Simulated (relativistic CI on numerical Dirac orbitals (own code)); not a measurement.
**Line list: Electric-dipole lines, Sg64+**

Method of calculation: Dirac-Coulomb-Breit CI, KLI orbitals optimised for each configuration, a model potential for QED, unscaled Slater integrals (own radial code, finite nucleus).

CI space (outside the closed core [Ar] 3d10): 4s2 4p6 4d6, 4s2 4p6 4d5 4f, 4s2 4p5 4d7, 4s2 4p5 4d6 4f, 4s 4p6 4d7, 4s 4p6 4d6 4f, 4s2 4p6 4d5 5s, 4s2 4p6 4d4 4f 5s, 4s2 4p6 4d5 5d, 4s2 4p6 4d5 6s, 4s 4p6 4d6 5s, 4p6 4d8, 4p5 4d9, 4p5 4d8 4f, 4s2 4p6 4d4 5s2, 4s2 4p6 4d3 4f 5s2, 4s2 4p5 4d4 4f 5s2, 4s 4p6 4d4 4f 5s2. Double excitations out of closed p, d and f shells are left out; levels of such configurations are missing from the list, as are those of other unlisted configurations, and high levels can miss mixing partners.

| λ vac (nm) | Lower | Upper | A (s⁻¹) | log gf | S velocity/length |
| --- | --- | --- | --- | --- | --- |
| 2.3652 | 4s2 4p6 4d6 3F_4 [1] | 4s2 4p6 4d5 4f 3D°_3 [143] | 6.77e+12 | 0.60 | 0.82 |
| 2.3704 | 4s2 4p6 4d6 5D_4 [5] | 4s2 4p6 4d5 4f 3F°_4 [325] | 2.67e+12 | 0.31 | 0.85 |
| 2.3719 | 4s2 4p6 4d6 3F_4 [1] | 4s2 4p6 4d5 4f 3F°_4 [139] | 2.23e+12 | 0.23 | 0.82 |
| 2.3731 | 4s2 4p6 4d6 3P_2 [2] | 4s2 4p6 4d5 4f 3D°_1 [146] | 9.02e+12 | 0.36 | 0.81 |
| 2.3787 | 4s2 4p6 4d6 5D_4 [5] | 4s2 4p6 4d5 4f 1F°_3 [318] | 5.46e+12 | 0.51 | 0.83 |
| 2.3846 | 4s2 4p6 4d6 3F_4 [1] | 4s2 4p6 4d5 4f 3F°_4 [135] | 9.29e+12 | 0.85 | 0.84 |
| 2.3889 | 4s2 4p6 4d6 3F_4 [1] | 4s2 4p6 4d5 4f 3D°_3 [133] | 4.46e+12 | 0.43 | 0.77 |
| 2.3913 | 4s2 4p6 4d6 3P_2 [2] | 4s2 4p6 4d5 4f 3D°_3 [143] | 4.80e+12 | 0.46 | 0.86 |
| 2.3953 | 4s2 4p6 4d6 3P_0 [3] | 4s2 4p6 4d5 4f 3D°_1 [161] | 9.59e+12 | 0.39 | 0.83 |
| 2.3958 | 4s2 4p6 4d6 3G_5 [7] | 4s2 4p6 4d5 4f 3F°_4 [325] | 4.27e+12 | 0.52 | 0.83 |
| 2.3971 | 4s2 4p6 4d6 5D_1 [6] | 4s2 4p6 4d5 4f 3F°_2 [317] | 4.46e+12 | 0.28 | 0.86 |
| 2.4086 | 4s2 4p6 4d6 3P_2 [2] | 4s2 4p6 4d5 4f 1D°_2 [137] | 5.01e+12 | 0.34 | 0.80 |
| 2.4099 | 4s2 4p6 4d6 3G_5 [7] | 4s2 4p6 4d5 4f 3G°_5 [316] | 4.72e+12 | 0.65 | 0.83 |
| 2.4101 | 4s2 4p6 4d6 3H_6 [8] | 4s2 4p6 4d5 4f 3G°_5 [316] | 2.36e+12 | 0.35 | 0.75 |
| 2.4152 | 4s2 4p6 4d6 5D_3 [4] | 4s2 4p6 4d5 4f 3F°_3 [291] | 3.96e+12 | 0.38 | 0.82 |
| 2.4155 | 4s2 4p6 4d6 3P_2 [2] | 4s2 4p6 4d5 4f 3D°_3 [133] | 4.67e+12 | 0.46 | 0.85 |
| 2.4157 | 4s2 4p6 4d6 3G_5 [7] | 4s2 4p6 4d5 4f 3H°_6 [309] | 2.68e+12 | 0.48 | 0.91 |
| 2.4158 | 4s2 4p6 4d6 3H_6 [8] | 4s2 4p6 4d5 4f 3H°_6 [309] | 6.55e+12 | 0.87 | 0.83 |
| 2.4164 | 4s2 4p6 4d6 3F_3 [14] | 4s2 4p6 4d5 4f 3G°_4 [360] | 4.02e+12 | 0.50 | 0.88 |
| 2.4247 | 4s2 4p6 4d6 3F_4 [1] | 4s2 4p6 4d5 4f 3G°_5 [122] | 7.83e+12 | 0.88 | 0.87 |
| 2.4290 | 4s2 4p6 4d6 5D_3 [4] | 4s2 4p6 4d5 4f 5F°_4 [284] | 3.90e+12 | 0.49 | 0.86 |
| 2.4296 | 4s2 4p6 4d6 5D_4 [5] | 4s2 4p6 4d5 4f 5F°_4 [284] | 2.63e+12 | 0.32 | 0.83 |
| 2.4305 | 4s2 4p6 4d6 1G_4 [13] | 4s2 4p6 4d5 4f 1H°_5 [351] | 6.53e+12 | 0.80 | 0.88 |
| 2.4364 | 4s2 4p6 4d6 5D_4 [5] | 4s2 4p6 4d5 4f 5F°_5 [280] | 4.72e+12 | 0.67 | 0.87 |
| 2.4366 | 4s2 4p6 4d6 3H_6 [8] | 4s2 4p6 4d5 4f 3I°_7 [296] | 8.16e+12 | 1.04 | 0.93 |
| 2.4459 | 4s2 4p6 4d6 3D_3 [10] | 4s2 4p6 4d5 4f 3G°_4 [311] | 2.50e+12 | 0.30 | 0.85 |
| 2.4509 | 4s2 4p6 4d6 1G_4 [13] | 4s2 4p6 4d5 4f 1G°_4 [342] | 4.34e+12 | 0.55 | 0.77 |
| 2.4576 | 4s2 4p6 4d6 3G_5 [7] | 4s2 4p6 4d5 4f 3H°_6 [282] | 4.74e+12 | 0.75 | 0.89 |
| 2.4577 | 4s2 4p6 4d6 3H_6 [8] | 4s2 4p6 4d5 4f 3H°_6 [282] | 2.37e+12 | 0.44 | 0.77 |
| 3.0790 | 4s2 4p6 4d6 3H_6 [8] | 4s2 4p6 4d5 4f 3I°_7 [138] | 8.74e+11 | 0.27 | 0.93 |

Terms are leading LS components. Brackets give the number of a level in order of energy, since labels repeat. The list gives strong lines, with weight on those to low levels, among the lowest 400 of 8057 levels, so that lines to higher ones, which can be the strongest, are missing. Levels whose partners in the same complex of configurations lie outside the list can be far off, and so can their lines. Rates are taken at the computed energies, electric ones in the length gauge. A velocity-to-length ratio far from 1 marks an uncertain rate.

At this charge energies of transitions that change n are usually good to better than 1 %, and those within a shell (Δn = 0) to a few per cent.

LS names give the leading component of a level, which can be under half, so a name can repeat, a term be missing and a line seem to break the LS rules.

Run time: the calculation behind this needed 8.6 s of wall time on one thread of AMD EPYC 7R13 (Zen 3). The host was shared with other jobs.
